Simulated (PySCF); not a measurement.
H4Al2F2O4, singlet, geometry from GFN2-xTB (such geometries of metal compounds can be far from the true shape), with bond 5-4 at 1.6 times its length; PBE/STO-3G (PySCF).

Input for PySCF:
```python
from pyscf import gto, scf, dft

mol = gto.M(
    atom='''
Al    1.35802016    0.01634405   -0.02034823
Al   -1.35802016   -0.01634405    0.02034823
F    -0.01434739    1.19837546    0.00502590
O     2.07830970    0.01884421    1.43971609
H     2.53986916    0.01835773    2.87332143
O     2.09992097    0.03132440   -1.47436273
H     2.17978210    0.03621964   -2.41360397
F     0.01434739   -1.19837546   -0.00502590
O    -2.09992097   -0.03132440    1.47436273
H    -2.17978210   -0.03621964    2.41360397
O    -2.07830970   -0.01884421   -1.43971609
H    -2.36678436   -0.01854016   -2.33571943
''',
    basis='sto-3g',
    verbose=4,
)

mf = dft.RKS(mol)
mf.xc = 'pbe'
mf.diis = False
mf.damp = 0.3
mf.diis_start_cycle = 200
mf.max_cycle = 150
mf.kernel()
```

Output, abridged:

```
PySCF version 2.14.0

[INPUT] verbose = 4
[INPUT] num. atoms = 12
[INPUT] num. electrons = 80
[INPUT] charge = 0
[INPUT] spin (= nelec alpha-beta = 2S) = 0
[INPUT] symmetry False subgroup None
[INPUT] Mole.unit = angstrom
[INPUT] Symbol           X                Y                Z      unit          X                Y                Z       unit  Magmom
[...]
nuclear repulsion = 597.246795484643
number of shells = 32
number of NR pGTOs = 156
number of NR cGTOs = 52
basis = sto-3g
ecp = {}

******** <class 'pyscf.dft.rks.RKS'> ********
method = RKS
initial guess = minao
damping factor = 0.3
level_shift factor = 0
DIIS disabled
SCF conv_tol = 1e-09
SCF conv_tol_grad = None
SCF max_cycles = 150
direct_scf = True
direct_scf_tol = 1e-13
XC library pyscf.dft.libxc version 7.1.2
    S. Lehtola, C. Steigemann, M. J. T. Oliveira, and M. A. L. Marques,  SoftwareX 7, 1–5 (2018)
XC functionals = pbe
    J. P. Perdew, K. Burke, and M. Ernzerhof,  Phys. Rev. Lett. 77, 3865 (1996)
    J. P. Perdew, K. Burke, and M. Ernzerhof,  Phys. Rev. Lett. 78, 1396 (1997)
    J. P. Perdew, K. Burke, and M. Ernzerhof,  Phys. Rev. Lett. 77, 3865 (1996)
    J. P. Perdew, K. Burke, and M. Ernzerhof,  Phys. Rev. Lett. 78, 1396 (1997)
radial grids:
    Treutler-Ahlrichs [JCP 102, 346 (1995); DOI:10.1063/1.469408] (M4) radial grids

becke partition: Becke, JCP 88, 2547 (1988); DOI:10.1063/1.454033
pruning grids: <function nwchem_prune>
grids dens level: 3
symmetrized grids: False
atomic radii adjust function: <function treutler_atomic_radii_adjust>
small_rho_cutoff = 0
Set gradient conv threshold to 3.16228e-05
Initial guess from minao.
tot grids = 162448
init E= -974.933548307354
[...]
cycle= 1 E= -973.422398951928  delta_E= 1.51  |g|= 1.37  |ddm|= 4.42
[...]
cycle= 2 E= -973.081884158676  delta_E= 0.341  |g|= 1.25  |ddm|= 4.38
[...]
cycle= 3 E= -973.473463571723  delta_E= -0.392  |g|= 0.997  |ddm|= 4.11
[...]
cycle= 4 E= -972.2693445551  delta_E=  1.2  |g|= 2.08  |ddm|= 4.85
[...]
cycle= 5 E= -971.205504319424  delta_E= 1.06  |g|= 1.89  |ddm|= 5.03

WARN: HOMO 0.148765172318829 == LUMO 0.149377175785615

cycle= 6 E= -961.592471108366  delta_E= 9.61  |g|= 3.73  |ddm|= 9.41
[...]
cycle= 7 E= -959.993907121498  delta_E=  1.6  |g|= 3.17  |ddm|= 11.8
[...]
cycle= 8 E= -957.370810371274  delta_E= 2.62  |g|= 4.77  |ddm|= 12.7
[...]
cycle= 9 E= -951.137551308125  delta_E= 6.23  |g|= 4.58  |ddm|= 14.1
[...]
cycle= 10 E= -940.510207922266  delta_E= 10.6  |g|= 4.02  |ddm|= 15.4
[...]
cycle= 11 E= -927.378685959538  delta_E= 13.1  |g|= 4.27  |ddm|= 17.5
[...]
cycle= 12 E= -931.12205841413  delta_E= -3.74  |g|= 3.93  |ddm|= 18.1
[...]
cycle= 13 E= -931.904106029634  delta_E= -0.782  |g|= 3.65  |ddm|= 18.1
[...]
cycle= 14 E= -931.545972975091  delta_E= 0.358  |g|= 3.85  |ddm|= 18.1
[...]
cycle= 15 E= -931.447964386271  delta_E= 0.098  |g|= 4.04  |ddm|= 18.1
[...]
cycle= 16 E= -931.520232761505  delta_E= -0.0723  |g|= 3.85  |ddm|= 18.1
[...]
cycle= 17 E= -931.495339086075  delta_E= 0.0249  |g|= 3.97  |ddm|= 18.1
[...]
cycle= 18 E= -931.525745929525  delta_E= -0.0304  |g|= 3.86  |ddm|= 18.1
[...]
cycle= 19 E= -931.492275243703  delta_E= 0.0335  |g|= 3.99  |ddm|= 18.1
[...]
cycle= 20 E= -931.524104129694  delta_E= -0.0318  |g|= 3.85  |ddm|= 18.1
[...]
cycle= 21 E= -931.491600353734  delta_E= 0.0325  |g|= 3.98  |ddm|= 18.1
[...]
cycle= 22 E= -931.524604174376  delta_E= -0.033  |g|= 3.85  |ddm|= 18.1
[...]
cycle= 23 E= -931.492007046362  delta_E= 0.0326  |g|= 3.98  |ddm|= 18.1
[...]
cycle= 24 E= -931.524459826509  delta_E= -0.0325  |g|= 3.85  |ddm|= 18.1
[...]
cycle= 25 E= -931.491864302467  delta_E= 0.0326  |g|= 3.98  |ddm|= 18.1
[...]
cycle= 26 E= -931.524500234126  delta_E= -0.0326  |g|= 3.85  |ddm|= 18.1
[...]
cycle= 27 E= -931.49190761505  delta_E= 0.0326  |g|= 3.98  |ddm|= 18.1
[...]
cycle= 28 E= -931.524489145659  delta_E= -0.0326  |g|= 3.85  |ddm|= 18.1
[...]
cycle= 29 E= -931.491895257105  delta_E= 0.0326  |g|= 3.98  |ddm|= 18.1
[...]
[...]
[...]
cycle= 101 E= -931.491897945298  delta_E= 0.0326  |g|= 3.98  |ddm|= 18.1
[...]
cycle= 102 E= -931.52449151583  delta_E= -0.0326  |g|= 3.85  |ddm|= 18.1
[...]
cycle= 103 E= -931.491897945301  delta_E= 0.0326  |g|= 3.98  |ddm|= 18.1
[...]
cycle= 104 E= -931.524491515832  delta_E= -0.0326  |g|= 3.85  |ddm|= 18.1
[...]
cycle= 105 E= -931.4918979453  delta_E= 0.0326  |g|= 3.98  |ddm|= 18.1
[...]
cycle= 106 E= -931.52449151583  delta_E= -0.0326  |g|= 3.85  |ddm|= 18.1
[...]
cycle= 107 E= -931.491897945299  delta_E= 0.0326  |g|= 3.98  |ddm|= 18.1
[...]
cycle= 108 E= -931.52449151583  delta_E= -0.0326  |g|= 3.85  |ddm|= 18.1
[...]
cycle= 109 E= -931.4918979453  delta_E= 0.0326  |g|= 3.98  |ddm|= 18.1
[...]
cycle= 110 E= -931.524491515832  delta_E= -0.0326  |g|= 3.85  |ddm|= 18.1
[...]
cycle= 111 E= -931.4918979453  delta_E= 0.0326  |g|= 3.98  |ddm|= 18.1
[...]
cycle= 112 E= -931.524491515831  delta_E= -0.0326  |g|= 3.85  |ddm|= 18.1
[...]
cycle= 113 E= -931.491897945301  delta_E= 0.0326  |g|= 3.98  |ddm|= 18.1
[...]
cycle= 114 E= -931.52449151583  delta_E= -0.0326  |g|= 3.85  |ddm|= 18.1
[...]
cycle= 115 E= -931.4918979453  delta_E= 0.0326  |g|= 3.98  |ddm|= 18.1
[...]
cycle= 116 E= -931.524491515831  delta_E= -0.0326  |g|= 3.85  |ddm|= 18.1
[...]
cycle= 117 E= -931.491897945299  delta_E= 0.0326  |g|= 3.98  |ddm|= 18.1
[...]
cycle= 118 E= -931.524491515829  delta_E= -0.0326  |g|= 3.85  |ddm|= 18.1
[...]
cycle= 119 E= -931.4918979453  delta_E= 0.0326  |g|= 3.98  |ddm|= 18.1
[...]
cycle= 120 E= -931.524491515831  delta_E= -0.0326  |g|= 3.85  |ddm|= 18.1
[...]
cycle= 121 E= -931.4918979453  delta_E= 0.0326  |g|= 3.98  |ddm|= 18.1
[...]
cycle= 122 E= -931.52449151583  delta_E= -0.0326  |g|= 3.85  |ddm|= 18.1
[...]
cycle= 123 E= -931.491897945301  delta_E= 0.0326  |g|= 3.98  |ddm|= 18.1
[...]
cycle= 124 E= -931.524491515829  delta_E= -0.0326  |g|= 3.85  |ddm|= 18.1
[...]
cycle= 125 E= -931.4918979453  delta_E= 0.0326  |g|= 3.98  |ddm|= 18.1
[...]
cycle= 126 E= -931.524491515831  delta_E= -0.0326  |g|= 3.85  |ddm|= 18.1
[...]
cycle= 127 E= -931.4918979453  delta_E= 0.0326  |g|= 3.98  |ddm|= 18.1
[...]
cycle= 128 E= -931.52449151583  delta_E= -0.0326  |g|= 3.85  |ddm|= 18.1
[...]
cycle= 129 E= -931.4918979453  delta_E= 0.0326  |g|= 3.98  |ddm|= 18.1
[...]
cycle= 130 E= -931.52449151583  delta_E= -0.0326  |g|= 3.85  |ddm|= 18.1
[...]
cycle= 131 E= -931.4918979453  delta_E= 0.0326  |g|= 3.98  |ddm|= 18.1
[...]
cycle= 132 E= -931.524491515831  delta_E= -0.0326  |g|= 3.85  |ddm|= 18.1
[...]
cycle= 133 E= -931.4918979453  delta_E= 0.0326  |g|= 3.98  |ddm|= 18.1
[...]
cycle= 134 E= -931.524491515829  delta_E= -0.0326  |g|= 3.85  |ddm|= 18.1
[...]
cycle= 135 E= -931.491897945299  delta_E= 0.0326  |g|= 3.98  |ddm|= 18.1
[...]
cycle= 136 E= -931.524491515831  delta_E= -0.0326  |g|= 3.85  |ddm|= 18.1
[...]
cycle= 137 E= -931.491897945301  delta_E= 0.0326  |g|= 3.98  |ddm|= 18.1
[...]
cycle= 138 E= -931.524491515831  delta_E= -0.0326  |g|= 3.85  |ddm|= 18.1
[...]
cycle= 139 E= -931.491897945301  delta_E= 0.0326  |g|= 3.98  |ddm|= 18.1
[...]
cycle= 140 E= -931.524491515829  delta_E= -0.0326  |g|= 3.85  |ddm|= 18.1
[...]
cycle= 141 E= -931.491897945299  delta_E= 0.0326  |g|= 3.98  |ddm|= 18.1
[...]
cycle= 142 E= -931.524491515831  delta_E= -0.0326  |g|= 3.85  |ddm|= 18.1
[...]
cycle= 143 E= -931.4918979453  delta_E= 0.0326  |g|= 3.98  |ddm|= 18.1
[...]
cycle= 144 E= -931.524491515831  delta_E= -0.0326  |g|= 3.85  |ddm|= 18.1
[...]
cycle= 145 E= -931.4918979453  delta_E= 0.0326  |g|= 3.98  |ddm|= 18.1
[...]
cycle= 146 E= -931.52449151583  delta_E= -0.0326  |g|= 3.85  |ddm|= 18.1
[...]
cycle= 147 E= -931.4918979453  delta_E= 0.0326  |g|= 3.98  |ddm|= 18.1
[...]
cycle= 148 E= -931.524491515829  delta_E= -0.0326  |g|= 3.85  |ddm|= 18.1
[...]
cycle= 149 E= -931.491897945301  delta_E= 0.0326  |g|= 3.98  |ddm|= 18.1
[...]
cycle= 150 E= -931.52449151583  delta_E= -0.0326  |g|= 3.85  |ddm|= 18.1
SCF not converged.
SCF energy = -931.52449151583
```

The run did not converge; its last values are not results.
